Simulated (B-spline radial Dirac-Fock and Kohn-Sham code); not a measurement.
**Cf²⁰⁺: scattering cross sections and density moments**

System: californium as Cf²⁰⁺, configuration [Xe] 4f14 5d10.

Input of the calculation (task.json; shells as n, l, electrons):

```json
{"items": [{
  "Z": 98,
  "q": 20,
  "cfg": [[1, 0, 2], [2, 0, 2], [2, 1, 6], [3, 0, 2], [3, 1, 6], [3, 2, 10], [4, 0, 2], [4, 1, 6], [4, 2, 10], [4, 3, 14], [5, 0, 2], [5, 1, 6], [5, 2, 10]],
  "A": 251,
  "rrms": 5.8435,
  "do": ["scatter"],
  "s": [0.0, 0.05, 0.1, 0.15, 0.2, 0.25, 0.3, 0.35, 0.4, 0.45, 0.5, 0.6, 0.7, 0.8, 0.9, 1.0, 1.1, 1.2, 1.4, 1.6, 1.8, 2.0, 2.5, 3.0, 3.5, 4.0, 5.0, 6.0],
  "pz": [0, 0.1, 0.15, 0.21, 0.31, 0.45, 0.66, 0.96, 1.4, 2.0, 3.0, 4.3, 6.3, 9.1, 13.0, 19.0, 28.0, 41.0, 60.0, 87.0, 130.0],
  "hv_scatter": [1000, 2000, 17479.3, 20000, 30000, 100000, 200000, 1000000]
}]}
```

Run with: `python xray_run.py task.json out`

Model: relativistic Hartree-Fock (Dirac-Fock) wave functions, averaged over the configuration. Program: a radial finite-basis atomic code.

```
Sum of ⟨r⟩                          : 25.04 bohr
Sum of ⟨r²⟩                         : 13.35 bohr²
Sum of ⟨1/r⟩                        : 868.74 per bohr
Langevin diamagnetic susceptibility : -10.6 × 10⁻⁶ cm³/mol
Lamb shielding (α²/3)Σ⟨1/r⟩         : 15420 ppm
```

Coherent scattering is the Thomson cross section weighted by f₀², without anomalous dispersion; incoherent scattering is Klein-Nishina weighted by S. The Lamb formula is the non-relativistic shielding expression. Electron correlation is left out. A dash stands where the photon energy is too low for the impulse approximation behind that column.

```tsv
hν (keV)	coherent (b)	incoherent (b)	incoherent per electron (b)
1	4014	–	–
2	3919	–	–
17.4793	1379	14.72	0.189
20	1187	16.36	0.210
30	710.8	21.21	0.272
100	116.0	29.96	0.384
200	35.24	28.23	0.362
1000	1.770	16.20	0.208
```

Incoherent scattering overtakes coherent scattering between 200 and 1000 keV.
